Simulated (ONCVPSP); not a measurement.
Configuration tests for nobelium (ONCV)

- Element: nobelium
- Generator: ONCVPSP 4.0.1
- Type: optimised norm-conserving Vanderbilt (ONCV)
- Functional: LDA (Perdew-Wang 92)
- Relativity: fully relativistic
- Frozen core: [Xe] 4f14 5d10 5f14
- Valence charge: 10
- Reference configuration: 6s2 6p6 7s1 (charge +1)
- Partial waves: 6s+7s: rc 1.80 bohr, ncon 4, nbas 7, qcut 7.4 1/bohr, 2 projectors; 6p: rc 2.60 bohr, ncon 4, nbas 8, qcut 5.2 1/bohr, 1 projector; d scattering state at 0.09 Ha: rc 2.40 bohr, ncon 4, nbas 8, qcut 4.5 1/bohr, 2 projectors, debl 1.1 Ha
- Local potential: polynomial inside 1.65 bohr (lpopt 5, dvloc0 3 Ha)
- Core correction: polynomial model core, fcfact 0.2

Open shells are filled in proportion to 2j + 1.

In the d channel the program set the typed energies aside and used 0.050, 1.150 Ha (j = l + 1/2; the other j can differ).

Energies are relative to the spin-unpolarised reference configuration 6s2 6p6 7s1; without spin polarisation the order of configurations can differ from experiment.

```json
{"valence configuration": "6s2 6p6 7s0", "charge": "+2", "ΔE all-electron (eV)": "13.230", "error AE − PS (meV)": "-50"}
{"valence configuration": "6s2 6p6 7s1.5", "charge": "+0.5", "ΔE all-electron (eV)": "-4.316", "error AE − PS (meV)": "-6.8"}
{"valence configuration": "6s1 6p6 7s2", "charge": "+1", "ΔE all-electron (eV)": "62.820", "error AE − PS (meV)": "-710"}
```

**Question.** What are ΔE and the potential's error for 6s2 6p6 7s2?

**Answer.** ΔE = -7.188 eV all-electron; the error (AE − PS) is -22 meV.

The ONCVPSP run behind this took 8.1 s of wall time on one thread (processor not recorded).
